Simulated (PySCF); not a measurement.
Job file and geometry (Å, from GFN2-xTB) of an NMR shielding run on `C#C[C@@]1(F)C[Se][C@@H]1C(C)C`, C$_{8}$H$_{11}$FSe, PySCF 2.14.0, density-fitted response routines, GIAO PBE0/pcSseg-1 NMR shielding, non-relativistic, gas phase; density fitting, a coarse starting grid and PySCF grid level 2 are the driver's defaults:

```
{"job": {"kind": "nmr", "xc": "PBE0", "basis": "pcSseg-1"}, "charge": 0, "multiplicity": 1}
C      2.576482     1.964902     0.793984
C      2.023174     1.051965     0.252386
C      1.349117    -0.052639    -0.401426
F      1.006788     0.332827    -1.690541
C      2.162080    -1.349767    -0.469909
Se     0.628509    -2.482182     0.057542
C      0.107680    -0.567925     0.355950
C     -1.254912    -0.144853    -0.158578
C     -2.341099    -0.941960     0.554262
C     -1.439537     1.356570     0.060499
H      3.063665     2.761710     1.272335
H      2.541020    -1.565109    -1.466985
H      2.964347    -1.392324     0.265126
H      0.204560    -0.355412     1.425156
H     -1.305723    -0.353970    -1.232095
H     -3.319467    -0.702973     0.145846
H     -2.342137    -0.716228     1.619101
H     -2.165730    -2.012050     0.427752
H     -0.683682     1.922694    -0.477911
H     -2.418884     1.663785    -0.297089
H     -1.365170     1.599882     1.118826
```

**Question.** Write the output of this run.

**Answer.** 
```
coarse grid: 81264 points
cycle   1  E = -2811.6263928452  dE =  2.894e-01  |g| = 8.995e-01  |ddm| = 4.459e+00
cycle   2  E = -2811.5842816249  dE =  4.211e-02  |g| = 9.123e-01  |ddm| = 1.354e+00
cycle   3  E = -2811.7079709790  dE = -1.237e-01  |g| = 2.454e-01  |ddm| = 9.445e-01
cycle   4  E = -2811.7164104459  dE = -8.439e-03  |g| = 1.080e-01  |ddm| = 2.682e-01
cycle   5  E = -2811.7189317018  dE = -2.521e-03  |g| = 3.297e-02  |ddm| = 1.133e-01
cycle   6  E = -2811.7191717857  dE = -2.401e-04  |g| = 6.420e-03  |ddm| = 3.175e-02
cycle   7  E = -2811.7191808469  dE = -9.061e-06  |g| = 1.537e-03  |ddm| = 8.005e-03
final grid: 173440 points
cycle   8  E = -2811.7191652723  dE =  4.732e-07  |g| = 2.182e-03  |ddm| = 5.905e-03
cycle   9  E = -2811.7191637489  dE =  1.523e-06  |g| = 3.413e-03  |ddm| = 6.757e-03
cycle  10  E = -2811.7191664481  dE = -2.699e-06  |g| = 2.799e-04  |ddm| = 4.030e-03
cycle  11  E = -2811.7191664657  dE = -1.757e-08  |g| = 6.722e-05  |ddm| = 3.604e-04
cycle  12  E = -2811.7191664665  dE = -8.667e-10  |g| = 2.208e-05  |ddm| = 5.473e-05
converged SCF energy = -2811.7191664665

GIAO shielding tensors (ppm)
atom      isotropic    diamagn.    paramagn.     s11        s22        s33       span
  0 C      100.447     257.166    -156.719     40.779     45.614    214.946    174.167
  1 C       98.959     262.615    -163.656     -6.895     -0.889    304.661    311.556
  2 C       93.963     229.035    -135.072     72.145     86.069    123.676     51.531
  3 F      350.069     475.042    -124.973    319.060    359.344    371.802     52.742
  4 C      151.543     251.436     -99.893    126.126    150.410    178.093     51.966
  5 Se    1546.030    2999.315   -1453.285    750.297   1499.725   2388.067   1637.770
  6 C      120.734     246.494    -125.760     91.488    120.768    149.947     58.459
  7 C      151.745     243.325     -91.580    141.085    146.470    167.680     26.596
  8 C      165.918     246.655     -80.737    154.292    156.150    187.313     33.021
  9 C      164.638     247.478     -82.840    150.760    157.341    185.813     35.053
 10 H       29.245      33.891      -4.646     24.672     24.905     38.159     13.486
 11 H       28.413      29.205      -0.792     24.342     25.824     35.074     10.732
 12 H       28.053      29.196      -1.143     23.765     26.637     33.758      9.993
 13 H       27.832      31.568      -3.737     25.015     28.022     30.458      5.443
 14 H       29.386      31.538      -2.152     26.519     28.944     32.694      6.176
 15 H       30.650      28.667       1.983     26.094     27.429     38.426     12.332
 16 H       31.344      29.742       1.602     27.774     28.930     37.328      9.555
 17 H       30.789      29.824       0.965     24.392     32.054     35.921     11.529
 18 H       29.966      30.476      -0.511     24.474     30.407     35.015     10.541
 19 H       30.553      29.615       0.939     25.873     27.632     38.155     12.282
 20 H       31.150      30.834       0.317     27.814     29.015     36.621      8.807
```

Relativistic effects, spin–orbit coupling among them, are left out; they matter for Se and for the light atoms bonded to it.

Size and cost of the density-fitted run: 249 basis functions, 69 s wall time on 1 thread of an x86-64 server CPU, shared host.
